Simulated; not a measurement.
Problem. These are the eigenvalues of the occupied orbitals of an atom or ion with whole-number occupations (hartree). Method: scalar-relativistic Kohn-Sham, r2SCAN, spin-unpolarised, spherical densities, finite nucleus; meta-GGA in the generalised Kohn-Sham scheme; Fermi nuclear charge, rms radius of each element as measured or else 0.836 A^(1/3) + 0.57 fm; computed with a radial shooting solver on a logarithmic mesh with Libxc functionals.

1s: -3430.358
2s: -620.9510
2p: -529.8475
3s: -151.7649
3p: -125.7202
3d: -99.87347
4s: -36.17099
4p: -27.60348
4d: -17.87517
4f: -7.21537
5s: -7.18915
5p: -4.73807
5d: -1.95491
6s: -1.20363
6p: -0.69237
5f: -0.08713

Which element is it, and in what charge state? The configuration may be excited.

Solution. Z = 84, polonium, charge +1: Po+ in [Xe] 4f14 5d9 6s2 6p3 5f1. The list shows which subshells hold electrons but not how many an open one holds; the 1s level, -3430.4 hartree, gives Z - s = 82.8 by -(Z - s)^2/2, which with screening and relativity narrows Z to a few neighbours, and the depths of the outer levels then fix element, charge and occupations together.

Run time: the calculation behind this took 0.09 s of wall time on one thread (processor not recorded).
